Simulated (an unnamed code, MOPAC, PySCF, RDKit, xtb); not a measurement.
Torsion H4–C1–Te2–Br3 in CH3BrTe (SMILES C[Te]Br); at each angle all else is relaxed with GFN2-xTB, and the levels are single points there.
Geometry at 60° (charge 0, multiplicity 1):
```xyz
6

C     -0.6932    -0.0463     0.0132
Te     0.9783     1.3137    -0.0603
Br     2.6125    -0.4121     0.6378
H     -0.8143    -0.4487     1.0115
H     -1.5699     0.5281    -0.2542
H     -0.5602    -0.8550    -0.6950
```

```tsv
level	energy at 0° less that at 60° (kcal/mol)	cost
UFF	0.96	-
GFN-FF	0.34	-
AM1	0.51	-
PM3	-0.02	-
PM6	0.04	-
PM7	0.27	-
GFN1-xTB	0.41	-
GFN2-xTB	0.86	-
HF/STO-3G	0.51	-
HF/3-21G	0.75	-
HF/def2-SVP	1.20	-
HF/def2-TZVPP	1.33	-
HF/def2-QZVPP	1.33	-
SVWN5/def2-TZVPP	1.01	×0.8
PBE/def2-TZVPP	0.98	×1
PBE-D3(BJ)/def2-TZVPP	0.99	×1
PBE-D4/def2-TZVPP	0.99	×1
BLYP/def2-TZVPP	0.94	×1
BLYP-D3(BJ)/def2-TZVPP	0.98	×1
BLYP-D4/def2-TZVPP	0.98	×1
r2SCAN/def2-TZVPP	1.16	×2
r2SCAN-D4/def2-TZVPP	1.17	×2
B3LYP/3-21G	0.61	-
B3LYP/LANL2DZ	1.01	-
B3LYP/def2-TZVPP	1.03	×1
B3LYP-D3(BJ)/def2-TZVPP	1.06	×1
B3LYP-D4/def2-TZVPP	1.06	×1
PBE0/def2-TZVPP	1.07	×1
PBE0-D3(BJ)/def2-TZVPP	1.09	×1
M06-2X/def2-TZVPP	1.13	-
wB97X-V/def2-TZVPP	1.16	×3
wB97M-V/def2-TZVPP	1.13	×4
MP2/def2-TZVPP	1.31	-
MP2/def2-QZVPP	1.25	×2
MP2/CBS(def2-TZVPP, def2-QZVPP)	1.21	-
SCS-MP2/def2-SVP	1.17	-
SCS-MP2/def2-TZVPP	1.28	-
CCSD(T)/def2-SVP	1.08	×2
CCSD(T)/def2-TZVPP	1.17	×10
MP2/CBS(def2-TZVPP, def2-QZVPP) + ΔCCSD(T)/def2-TZVPP	1.08	×10
```

The rows run from -0.02 (PM3) to 1.33 kcal/mol (HF/def2-TZVPP). In def2-TZVPP the value moves HF 1.33, MP2 1.31, CCSD(T) 1.17, a shift of -0.15 from HF to CCSD(T). From def2-TZVPP to def2-QZVPP MP2 changes by -0.06. The dispersion term adds 0.02 in PBE-D3(BJ), 0.02 in PBE-D4, 0.03 in BLYP-D3(BJ). The 9 functionals in def2-TZVPP without D3 or D4 span 0.22, from BLYP to r2SCAN.

On the grid 0° to 120°, 0° is the highest and 60° the lowest point at MP2/CBS(def2-TZVPP, def2-QZVPP) + ΔCCSD(T)/def2-TZVPP.

Correlated levels freeze the cores. Filled d and f shells under p-block atoms count as core. CBS(a, b) extrapolates the correlation energy as X⁻³ and adds the Hartree–Fock energy of set b. Rows in 3-21G, LANL2DZ, STO-3G carry no dispersion term and start afresh at each structure; the Pople sets are all-electron and without relativity. LANL2DZ brings its own core potentials from Na on. The state reached by AM1, PM3, PM6, PM7 isn't checked; PM7 holds dispersion and hydrogen-bond terms.

Codes used: unnamed code; MOPAC for AM1, PM3, PM6, PM7 (differences of heats of formation); PySCF for 3-21G rows, LANL2DZ rows, M06-2X, STO-3G rows, the dispersion terms; RDKit for the force fields; xtb for the GFN methods. Values without a source in brackets are computed. In def2 rows elements past Kr take small-core potentials, without spin–orbit coupling.

Costs are rough ratios of core time to PBE/def2-TZVPP (about 5 s over the structures, on one shared machine); a dash marks a level with no comparable run of its own.
